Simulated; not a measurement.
Reactions of C2H6SSi (`C=CS[SiH3]`).

Program: an electronic-structure code. Geometries: PBE0-D4/def2-TZVP. ΔE: electronic, gas phase. CCSD(T)/CBS adds triple-zeta CCSD(T) − MP2 to the extrapolated MP2 energy (def2 sets, frozen cores). This one scheme is used for every species. Elements past krypton have def2 core potentials. For As, Sn outer-core shells are correlated without core-valence functions, which leaves a few kJ/mol of doubt a bond. Scalar relativity is left out up to krypton. One conformer a species, not always the lowest.

**Question.** Order these by ΔE at CCSD(T)/CBS, lowest first. (Best estimate.)
A. `C=CS[SiH3]` + `C1O[SiH2][SiH2]1` → `[SiH3][SiH]1CO[SiH2]1` + `C=CS`
B. `C=CS[SiH3]` → `C1CS[SiH2]1`
C. `C=CS[SiH3]` + `[SiH3]C[AsH2]` → `[SiH3]C[AsH][SiH3]` + `C=CS`
D. `C=CS[SiH3]` + `CB(O)F` → `CB(F)O[SiH3]` + `C=CS`
E. `C=CS[SiH3]` + `CCCCO` → `C=COCCCC` + `[SiH3]S`
F. `C=CS[SiH3]` + `CO[SiH2]Cl` → `CO[SiH]([SiH3])Cl` + `C=CS`
G. `C=CS[SiH3]` + `C[NH][SnH2][CH]=O` → `C[NH][SnH2][SiH3]` + `C=CSC=O`

**Answer.** B (-58.2 kJ/mol), D (-29.5 kJ/mol), G (-16.0 kJ/mol), E (+0.7 kJ/mol), C (+28.0 kJ/mol), A (+45.5 kJ/mol), F (+58.4 kJ/mol).

Largest T1 diagnostic: 0.016, for `C=CSC=O`.

Wall-clock times of runs on species here: PBE0-D4/def2-TZVP vibrational analysis (12 runs), 20 s to 3.7 min each. They ran on 2 to 4 threads of various Arm Neoverse and Intel Xeon processors (where recorded). Some shared hosts; development build.
